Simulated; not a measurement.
Consider the cleavage of the Al–Al bond: `[CH3][Al]([CH3])[AlH][Cl]` + `N[SiH3]` → `[SiH3][NH][AlH][Cl]` + `[CH3][AlH][CH3]`.

Calculated with an electronic-structure code (gas phase, PBE0-D4/def2-TZVP geometries, no zero-point term in ΔE). CCSD(T)/CBS adds triple-zeta CCSD(T) − MP2 to the extrapolated MP2 energy (def2 sets, frozen cores). This one scheme is used for every species. Functionals use def2-TZVPP. One conformer a species, not always the lowest.

CCSD(T)/CBS gives -102.6 kJ/mol.

Task: Another level gave -102.2 kJ/mol. Which?
A. PBE-D4/def2-TZVPP
B. ωB97M-V/def2-TZVPP
C. HF/def2-TZVPP
D. ωB97X-V/def2-TZVPP

Result: D. ωB97X-V -102.2, PBE-D4 -85.8, HF/def2-TZVPP -107.5, ωB97M-V -112.1 kJ/mol.

Largest T1 diagnostic among the species: 0.010.

From PBE to PBE0 (25 % exact exchange), in def2-TZVPP and without D4, ΔE moves by −4.3 kJ/mol. The D4 term adds −4.7 kJ/mol with B3LYP and −2.2 kJ/mol with PBE0; it sums over pairs of atoms, weighted by their polarisabilities, and B3LYP, whose exchange is more repulsive, gets the larger term.

B3LYP here is the variant with VWN-RPA as its local correlation; programs differ in this.

CCSD(T)/CBS has its own doubt, a few kJ/mol and more with outer-core shells, so smaller differences from it don't rank the levels.

Wall times of runs on species here (7 to 12 atoms): PBE-D4/def2-TZVPP single point (4 runs), 0.65 to 5.5 s each; PBE0-D4/def2-TZVP vibrational analysis (3 runs), 15 s to 3.2 min each. They ran on 2 to 4 threads of various Arm Neoverse processors (where recorded). Some hosts were shared with other jobs. The program was a development build.
